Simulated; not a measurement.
A set of 12 reactions (ligand exchange), with CCSD(T)/CBS values in kJ/mol:

```
                                                                      reaction      ΔE
           `C[Se][SiH3]` + `[BH2][AlH][OH]` → `[BH2][AlH][O][SiH3]` + `C[SeH]`   -45.7
                         `[Cl][InH][SeH]` + `C[SeH]` → `C[Se][InH][Cl]` + H₂Se    -1.6
                                   `O[SiH](O)CCl` + H₂S → `O[SiH](S)CCl` + H₂O    41.3
               `[SiH3]B1C[SiH2]1` + `OC1=CS1` → `[SiH3]OC1=CS1` + `B1C[SiH2]1`   -89.4
                     `CN[SiH](O)Br` + `O[SiH3]` → `O[SiH](Br)O[SiH3]` + CH₃NH₂   -63.0
                          `[F][Ga]([Cl])[Cl]` + H–F → `[F][Ga]([F])[Cl]` + HCl    40.5
       `O=C=[N][InH2]` + `[SiH3]N[SiH3]` → `[SiH3][N]([SiH3])[InH2]` + `N=C=O`    33.7
`[AlH2][O][SiH2][AlH2]` + `[NH2][AlH2]` → `[AlH2][NH][AlH2]` + `O[SiH2][AlH2]`    62.6
                                `CS[Si](F)(F)F` + HCl → `CS[Si](F)(F)Cl` + H–F    49.3
      `[SiH3][O][Al]([Cl])[GaH2]` + HBr → `[SiH3][O][Al]([Cl])[Br]` + `[GaH3]`  -121.5
                             `ClBB[SeH]` + `N[SiH3]` → `[SiH3]NB[SeH]` + `BCl`  -121.7
                  `[OH][GeH]([F])[SiH3]` + NH₃ → `[NH2][GeH]([F])[SiH3]` + H₂O    17.6
```

Calculated with an electronic-structure code (gas phase, PBE0-D4/def2-TZVP geometries, no zero-point term in ΔE). CCSD(T)/CBS is the MP2 limit (def2-TZVPP, def2-QZVPP) plus CCSD(T) − MP2 in def2-TZVPP, frozen cores. This one scheme is used for every species. DFT in def2-TZVPP. B3LYP here is the variant with VWN-RPA as its local correlation; programs differ in this. Elements past krypton have def2 core potentials. For Br, Ga, Ge, In, Se outer-core shells are correlated without core-valence functions, which leaves a few kJ/mol of doubt a bond. Scalar relativity is left out up to krypton. Each species was taken in one conformer, which may not be the lowest.

Give the mean, mean absolute and largest difference (level minus CCSD(T)/CBS, kJ/mol) for: B3LYP-D4, ωB97X-V, ωB97M-V, B2PLYP, r2SCAN, PBE0, B3LYP, HF/def2-TZVPP, MP2/def2-TZVPP, SCS-MP2/def2-TZVPP, HF/def2-QZVPP, MP2/def2-QZVPP, MP2/CBS(def2), CCSD/CBS(def2). (Best estimate.)

The program gave:
```
             level  mean  mean absolute  largest
          B3LYP-D4   1.0            3.3      6.1
           ωB97X-V   1.1            3.3      9.0
           ωB97M-V   0.4            2.7      6.2
            B2PLYP   1.1            5.3     10.4
            r2SCAN   1.8            3.4     -6.8
              PBE0   4.1            5.6     15.9
             B3LYP   3.3            6.7     16.0
     HF/def2-TZVPP   1.3           17.0     37.0
    MP2/def2-TZVPP  -2.0            3.0     -8.8
SCS-MP2/def2-TZVPP  -1.4            5.7     -8.8
     HF/def2-QZVPP   0.9           18.1     36.8
    MP2/def2-QZVPP  -2.4            2.7    -10.0
     MP2/CBS(def2)  -2.4            3.8    -10.5
    CCSD/CBS(def2)   0.5            2.3      5.6
```

The largest T1 diagnostic in the set is 0.018, for `N=C=O` (customary mark 0.02).

CCSD(T)/CBS is a level of theory with its own doubt, and the functionals carry their triple-zeta basis error, so these figures describe this set and don't rank the functionals.

Wall times of runs on species here (2 to 12 atoms): PBE0-D4/def2-TZVPP single point (44 runs), 0.15 to 7 s each on 2 to 4 threads; B97M-V/def2-TZVPP single point (39 runs), 0.45 to 22 s each on 2 to 4 threads; wB97M-V/def2-TZVPP single point (44 runs), 0.55 to 26 s each on 2 to 4 threads; CCSD(T)/def2-QZVPP single point (15 runs), 0.75 to 77 s each on 2 to 4 threads, plus one NVIDIA H100 GPU for 3 of the runs; CCSD(T)/def2-TZVPP single point (44 runs), 0.25 s to 7.1 min each on 2 to 4 threads, plus one NVIDIA H100 GPU for 4 of the runs; PBE0-D4/def2-TZVP vibrational analysis (39 runs), 0.8 s to 4 min each on 2 to 4 threads. They ran on various AMD EPYC, Arm Neoverse and Intel Xeon processors (where recorded). Some hosts and some GPUs were shared, and the program was a development build.
